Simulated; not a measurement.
All-electron atom: Th I in [Rn] 6d4 (not the ground configuration). Calculated with a radial shooting solver on a logarithmic mesh with Libxc functionals: Dirac Kohn-Sham, revPBE, spin-unpolarised, spherical densities, finite nucleus; open shells fill j = l - 1/2 first; Fermi nuclear charge, rms radius 5.7848 fm.

Normalised radial functions P(r) = r R(r) (large component), r in bohr:

| r | 5d5/2 | 6s1/2 | 6p3/2 |
|---|---|---|---|
| 0.002343 | 0.0001 | 0.0991 | 0.0051 |
| 0.003227 | 0.0004 | 0.1132 | 0.0089 |
| 0.004444 | 0.0009 | 0.1231 | 0.0154 |
| 0.00612 | 0.0022 | 0.1237 | 0.0260 |
| 0.008428 | 0.0052 | 0.1080 | 0.0426 |
| 0.01161 | 0.0120 | 0.0684 | 0.0669 |
| 0.01598 | 0.0271 | 0.0007 | 0.0987 |
| 0.02201 | 0.0579 | -0.0879 | 0.1323 |
| 0.03007 | 0.1143 | -0.1659 | 0.1522 |
| 0.04141 | 0.2096 | -0.1831 | 0.1332 |
| 0.05703 | 0.3375 | -0.0821 | 0.0475 |
| 0.07853 | 0.4464 | 0.1203 | -0.0953 |
| 0.1082 | 0.4189 | 0.2639 | -0.2056 |
| 0.1489 | 0.1307 | 0.1314 | -0.1406 |
| 0.2051 | -0.3574 | -0.2291 | 0.1173 |
| 0.2825 | -0.6588 | -0.3499 | 0.2977 |
| 0.3859 | -0.3576 | 0.0643 | 0.0980 |
| 0.5314 | 0.4637 | 0.5267 | -0.3305 |
| 0.7318 | 1.1241 | 0.2600 | -0.3998 |
| 1.008 | 1.1005 | -0.5473 | 0.1143 |
| 1.388 | 0.6214 | -0.9745 | 0.7019 |
| 1.911 | 0.2082 | -0.7264 | 0.8247 |
| 2.632 | 0.0383 | -0.2913 | 0.5313 |
| 3.625 | 0.0034 | -0.0622 | 0.2078 |
| 4.952 | 0.0001 | -0.0068 | 0.0498 |
| 6.819 | 0.0000 | -0.0003 | 0.0060 |
| 9.391 | 0.0000 | 0.0000 | 0.0003 |
| 12.93 | 0.0000 | 0.0000 | 0.0000 |

5d5/2: eigenvalue -85.122 eV, 2 radial nodes at r = 0.163, 0.449 bohr, <r> = 0.942 bohr, 90 % of the charge inside 1.37 bohr. 6s1/2: eigenvalue -43.076 eV, 5 radial nodes at r = 0.0160, 0.0656, 0.169, 0.373, 0.816 bohr, <r> = 1.55 bohr, 90 % of the charge inside 2.20 bohr. 6p3/2: eigenvalue -19.188 eV, 4 radial nodes at r = 0.0640, 0.180, 0.416, 0.954 bohr, <r> = 1.97 bohr, 90 % of the charge inside 2.85 bohr.

Timing: the calculation behind this took 0.2 s of wall time on one thread (processor not recorded).
